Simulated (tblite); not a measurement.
Isomers of C8H9FO. Level: GFN2-xTB in tblite, geometry and Hessian alike; calculated harmonic values, unscaled, isolated species. The method is semi-empirical: single wavenumbers can be off by several per cent or more. One conformer each.

Electronic energies: GFN2-xTB at the same geometries; isomer energies are rough at this level and their order can be wrong.

```tsv
SMILES	electronic energy, lowest = 0 (kJ/mol)
C#C[C@@H](C)[C@@]1(F)C=COC1	0.0
C#C/C(=C\CF)OC(=C)C	97.1
C#C[C@@H]1C[C@H](F)/C1=C/OC	79.9
```

Task: How do GFN2-xTB zero-point energies change the relative energies?

Result: 
```
                     SMILES  ZPE (kJ/mol)  of it from modes above 1550 cm⁻¹  electronic (kJ/mol)  with ZPE, lowest = 0 (kJ/mol)  lowest mode (cm⁻¹)  rings
C#C[C@@H](C)[C@@]1(F)C=COC1         384.4                             189.4                  0.0                            0.0                  56      1
C#C[C@@H]1C[C@H](F)/C1=C/OC         381.2                             187.0                 79.9                           76.8                  41      1
        C#C/C(=C\CF)OC(=C)C         376.1                             199.9                 97.1                           88.9                  37      0
```

The zero-point energies span 8.3 kJ/mol, from `C#C/C(=C\CF)OC(=C)C` to `C#C[C@@H](C)[C@@]1(F)C=COC1`. The order is unchanged.

Task: What do entropy and thermal enthalpy add at 298.15 K and 1 bar (rigid rotor, harmonic oscillator, one conformer each)?

Result: 
```
                     SMILES  point group  symmetry number  S (J/(mol K))  H − H(0) (kJ/mol)  ZPE + H − H(0) − TS (kJ/mol)
C#C[C@@H](C)[C@@]1(F)C=COC1           C1                1          409.9              29.06                         291.2
C#C[C@@H]1C[C@H](F)/C1=C/OC           C1                1          436.2              31.00                         282.2
        C#C/C(=C\CF)OC(=C)C           C1                1          455.1              33.20                         273.6
```

Time and hardware: 3 timed runs behind this (GFN2-xTB harmonic vibrations; inputs of 19 atoms) took 0.75 to 1.2 s of wall time each, on one thread of Arm Neoverse N1 or Arm Neoverse V1. The hosts were shared with other jobs, which can slow a run.
